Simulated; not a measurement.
The gradient vanishes at this geometry of [BH3(CH3)]−.

```xyz
8

B      0.0000     0.7755     0.2670
H      1.0123     1.0019     0.9631
H      0.0000     1.5728    -0.6947
H     -1.0123     1.0019     0.9631
C      0.0000    -0.7853    -0.2704
H      0.0000    -1.5222     0.5585
H     -0.8864    -1.0224    -0.8933
H      0.8864    -1.0224    -0.8933
```
Charge -1, spin multiplicity 1.

Problem. Minimum or saddle, according to PBE-D3(BJ)/def2-TZVPD, restricted?

Solution. Minimum. Vibrational wavenumbers (cm⁻¹): 271, 615, 615, 797, 987, 987, 1089, 1115, 1115, 1216, 1420, 1420, 2187, 2187, 2204, 2874, 2921, 2921. The finite-difference Hessian keeps the D3 coordination weights fixed.
